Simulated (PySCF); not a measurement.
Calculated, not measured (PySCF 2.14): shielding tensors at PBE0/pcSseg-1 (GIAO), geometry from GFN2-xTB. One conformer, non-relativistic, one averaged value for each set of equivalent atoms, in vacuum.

Referencing at the same level of theory: $^{1}$H (31.72 ppm), $^{13}$C (186.93 ppm) against TMS. Shifts are as computed. Against solution values, carbons near 30 ppm lie about +3 ppm off and those near 130 ppm about +5 ppm; carbons on Cl a further +6 ppm. Of 1211 compounds with measured shifts, 218 miss one by over three times the rms of a fit or turn the order of signals round; such compounds aren't used in these exercises. Carbons bonded to Cl come out too deshielded. OH and NH positions are gas-phase values without hydrogen bonding to other molecules.

(1) Order these molecules by the shift of their most shielded carbon, lowest δ first.
A. C[Si@@H](Cl)C1=C(Cl)CC1
B. FC(F)C1=CC2(C=C1)CC2
C. CC[SiH2]O
D. COC1=CC(CO)=CCC1

(2) Order these molecules by the shift of their most deshielded carbon-bound hydrogen, lowest δ first.
A. C[Si@@H](Cl)C1=C(Cl)CC1
B. COC1=CC(CO)=CCC1
C. CC[SiH2]O
D. FC(F)C1=CC2(C=C1)CC2

(3) How many $^{13}$C and $^{1}$H signals does each give (equivalence by symmetry and fast rotation, but not about amide C–N or C=N bonds)? `FC(F)C1=CC2(C=C1)CC2`, `C[Si@@H](Cl)C1=C(Cl)CC1`, `COC1=CC(CO)=CCC1`, `CC[SiH2]O`

## Answers

(1) A (2.6 ppm, methyl carbon bonded to Si), C (6.6 ppm, methyl carbon), B (16.6 ppm, three-membered-ring carbon), D (27.0 ppm, allylic sp3 CH2).

(2) C (0.94 ppm, hydrogen on a methyl carbon), A (2.88 ppm, hydrogen on an allylic sp3 CH2), B (5.60 ppm, hydrogen on an alkene CH), D (6.85 ppm, hydrogen on an allylic sp3 CH bonded to 2 F).

(3) FC(F)C1=CC2(C=C1)CC2: 7 C, 6 H; C[Si@@H](Cl)C1=C(Cl)CC1: 5 C, 6 H; COC1=CC(CO)=CCC1: 8 C, 7 H; CC[SiH2]O: 2 C, 4 H.

Run times: 4 timed runs behind this (PBE0/pcSseg-1 NMR shielding; inputs of 12 to 22 atoms) took 14 s to 2.5 min of wall time each, on one thread of Arm Neoverse N1 or Intel Xeon at 2.5 GHz (where recorded). Some hosts were shared, so the times are rough.
